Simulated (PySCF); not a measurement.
**Telling isomers of C6H7FO apart by NMR**

[PySCF 2.14: GFN2-xTB structure; spin–spin couplings from B3LYP/pcJ-1 (spin–dipole term left out of most H,H and C,H couplings); shieldings: GIAO PBE0/pcSseg-1; gas phase; one computed conformer; equivalent nuclei averaged; non-relativistic]

δ = σ(ref) − σ, references computed at the same level: TMS for 1H (31.72 ppm) and 13C (186.93 ppm). Multiplet labels drop J under 1 Hz and among equivalent protons, and merge close values. Unscaled 3J(H,H) run several per cent high. Splittings of carbon signals by F and P are missing where no couplings were computed. Where no couplings were computed, multiplicities follow the n + 1 count of equivalent neighbours, and m marks all less simple cases (inequivalent or close neighbours, rings, F or P nearby). One-bond C–F couplings are unscaled and too large by tens of Hz. Shifts are as computed. Against solution values, carbons near 30 ppm lie about +3 ppm off and those near 130 ppm about +5 ppm. Of 1211 compounds with measured shifts, 218 miss one by over three times the rms of a fit or turn the order of signals round; such compounds aren't used in these exercises.

(1) Tabulate the signals of `C=C(C)CC(F)=C=O`, `C=C/C(=C/C)C(=O)F` and their relative energies.

(2) What is the quickest way to tell C=C(C)CC(F)=C=O from C=C/C(=C/C)C(=O)F?

## Answers

(1) 
| SMILES | carbon types | δC | δH | E rel. (kcal/mol) |
| --- | --- | --- | --- | --- |
| C=C(C)CC(F)=C=O | 3×C 2×CH2 1×CH3 | 257.7, 156.5, 127.7, 118.8, 41.4, 26.6 | 5.25 (br s, 1H), 5.07 (br s, 1H), 3.10 (m, 2H), 2.14 (s, 3H) | 33.8 |
| C=C/C(=C/C)C(=O)F | 2×C 2×CH 1×CH2 1×CH3 | 166.1, 159.8, 141.3, 135.3, 128.1, 20.1 | 6.77 (dqd, 1H), 6.52 (d of d of quint, 1H), 5.82 (d of d of quint, 1H), 5.76 (d of d of quint, 1H), 2.39 (dq, 3H) | 0.0 |

Energies are electronic energies at PBE0/pcSseg-1 on these geometries, without zero-point or thermal terms, each for the one conformer computed, which needn't be the lowest.

(2) Both give the same number of carbon signals, but DEPT or the intensities differ. The first has a central carbon of a ketene (C) at 257.7 ppm, the second a β carbon of a C=C–C=O unit (CH) at 159.8 ppm. Their most deshielded carbons lie at 257.7 and 166.1 ppm. In the proton spectra the most deshielded non-exchanging signals are 5.25 (br s, 1H) and 6.77 (dqd, J = 11.5, 8.7, 1.1 Hz, 1H).

Wall-clock times with 15 atoms in the input: PBE0/pcSseg-1 NMR shielding (2 runs), 21 to 64 s each; B3LYP/pcJ-1 indirect spin-spin coupling, 2.6 min. They ran on one thread of Arm Neoverse V2 (where recorded). This isn't a like-for-like benchmark. Some hosts were shared with other jobs.
